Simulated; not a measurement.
Results of a calculation; reference values are marked as such.
Xe2+, configuration [Kr] 4d10 5s2 5p4. Level of theory: scalar-relativistic Kohn-Sham, HCTH/407, spin-polarised, spherical densities, point nucleus; open shells are filled with parallel spins first (spin-orbit coupling, left out, can overturn this in heavy ions) (a radial shooting solver on a logarithmic mesh with Libxc functionals).

Radial electron density D(r) = 4 pi r^2 rho(r):

| r (bohr) | D(r) (e/bohr) | spin D(r) |
|---|---|---|
| 0.002701 | 10.83 | -0.0000673 |
| 0.003632 | 16.87 | -0.0000839 |
| 0.004922 | 25.65 | -0.0000651 |
| 0.00667 | 37.13 | 0.0000874 |
| 0.00904 | 50.34 | 0.000636 |
| 0.01225 | 62.58 | 0.00221 |
| 0.0166 | 69.74 | 0.00614 |
| 0.0225 | 68.89 | 0.0147 |
| 0.0305 | 63.01 | 0.0301 |
| 0.041 | 62.53 | 0.0502 |
| 0.05557 | 75.29 | 0.0632 |
| 0.07531 | 90.28 | 0.0458 |
| 0.1021 | 85.10 | 0.00238 |
| 0.1383 | 67.48 | 0.00778 |
| 0.1875 | 70.15 | 0.100 |
| 0.2541 | 76.09 | 0.106 |
| 0.3444 | 48.91 | -0.00128 |
| 0.463 | 26.16 | 0.150 |
| 0.6275 | 29.56 | 0.285 |
| 0.8504 | 24.15 | -0.0125 |
| 1.152 | 10.93 | 0.286 |
| 1.562 | 5.714 | 1.19 |
| 2.117 | 3.499 | 1.21 |
| 2.869 | 1.170 | 0.451 |
| 3.888 | 0.1750 | 0.0540 |
| 5.227 | 0.009445 | 0.00273 |
| 7.085 | 0.0001116 | 0.0000276 |

D(r) has 4 maxima, at r = 0.0187, 0.0822, 0.236, 0.674 bohr, and minima at 0.0361, 0.155, 0.494 bohr, inside which lie 1.97, 11.14, 29.01 electrons.

The run behind this took 0.33 s on one thread (processor not recorded).
